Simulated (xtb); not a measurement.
F₃Y (SMILES [F][Y]([F])[F]), singlet, geometry from GFN2-xTB (such geometries of metal compounds can be far from the true shape); GFN2-xTB (xtb).

A correct input:

Here is a job for xtb.
```
$ xtb mol.xyz --gfn 2 --chrg 0 --uhf 0 --json

# file mol.xyz
4

Y      0.06440607    -0.13267464    -0.31224007
F     -1.52788470    -0.68420205     0.52720126
F     -0.08680010     1.74084587    -0.20597742
F      1.33559184    -0.48172038     1.03181646
```

It converges to -15.60215 Eh.

Edit:
```diff
-Y      0.06440607    -0.13267464    -0.31224007
-F     -1.52788470    -0.68420205     0.52720126
-F     -0.08680010     1.74084587    -0.20597742
-F      1.33559184    -0.48172038     1.03181646
+Y     0.12170983   -0.25071873   -0.59004822
+F    -2.88728363   -1.29295449    0.99626599
+F    -0.16402842    3.28972192   -0.38924091
+F     2.52390279   -0.91031959    1.94985052
```

### Question
What does the program do after this edit?

### Answer
Coordinates in bohr were typed where the program reads ångström. The run ends without an error, but with the wrong result: -15.36494 Eh against -15.60215 Eh for the correct input (148.8 kcal/mol). Signs: gap 0.06 eV in place of 2.51 eV; gradient norm 0.052 Eh/bohr in place of 0.000 Eh/bohr.

Edit:
```diff
-Y      0.06440607    -0.13267464    -0.31224007
+Y     0,06440607   -0.13267464   -0.31224007
```

### Question
Predict the outcome of the edited job.

### Answer
A coordinate of atom 1 has a decimal comma. The run ends without an error, but with the wrong result: -15.60127 Eh against -15.60215 Eh for the correct input (0.549 kcal/mol). Signs: gap 2.47 eV in place of 2.51 eV; gradient norm 0.019 Eh/bohr in place of 0.000 Eh/bohr.

Edit:
```diff
 # file mol.xyz
-4
+5
```

### Question
What does the program do after this edit?

### Answer
The first line of the XYZ file counts one atom too many. The program stops before any SCF cycle: `-1- Error: Atom number missmatch in xyz file`.

Edit:
```diff
-Y      0.06440607    -0.13267464    -0.31224007
+Yx     0.06440607   -0.13267464   -0.31224007
```

### Question
What happens when this is run?

### Answer
The element symbol of atom 1 was typed as Yx. The program stops before any SCF cycle: `-1- Error: Cannot map symbol to atomic number`.
